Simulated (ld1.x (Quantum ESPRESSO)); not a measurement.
**Pseudopotential generation for terbium: ultrasoft, PW91, fully relativistic.**

ld1.x (Quantum ESPRESSO) 7.5 input, shortened:

```
&input
   title='Tb', zed=65., rel=2, dft='PW91', iswitch=3,
   config='[Xe] 4f9 5d0 6s2 6p0', rel_dist='average'
 /
 &inputp
   pseudotype=3, tm=.true., lloc=-2, rcloc=2.35,
   nlcc=.true., new_core_ps=.true., rcore=1.50,
   which_augfun='PSQ', rmatch_augfun=1.45
 /
8
6S  1  0   2.00   0.00  2.80  2.95  0.0
6S  1  0   0.00   2.85  2.80  2.95  0.0
6P  2  1   0.00   0.00  3.20  4.05  0.0
6P  2  1   0.00   3.40  3.20  4.05  0.0
5D  3  2   0.00   0.00  2.05  2.55  0.0
5D  3  2   0.00   1.60  2.05  2.55  0.0
4F  4  3   9.00   0.00  1.30  1.60  0.0
4F  4  3   0.00   1.00  1.30  1.60  0.0
 &test
   configts(1)='4f9 5d0 6s2 6p0'
 /
```

Open shells are filled in proportion to 2j + 1 (rel_dist='average').

All-electron outer shells of the reference configuration (PW91, scalar-relativistic, ld1.x):

```
shell  level (eV)  outermost node (bohr)  outermost maximum (bohr)
   5s      -47.54                   0.64                      1.18
   5p      -24.88                   0.69                      1.35
   6s       -3.74                   1.60                      3.49
   4f       -3.09                      –                      0.56
   5d       -1.34                   0.78                      2.12
   6p       -1.20                   1.96                      4.83
```

(1) Does the generator finish with these settings?

## Answers

(1) No. ld1.x (Quantum ESPRESSO) 7.5 stopped with "run_pseudo: Errors in PS-KS equation": the pseudo-atom solver did not find the valence states with the expected number of nodes, which is the usual sign of a ghost state. Before that it printed "Warning: n=1, l=0 expected 0 nodes, found 1".

The calculation behind this lasted 1.1 s of wall time on one thread (processor not recorded).
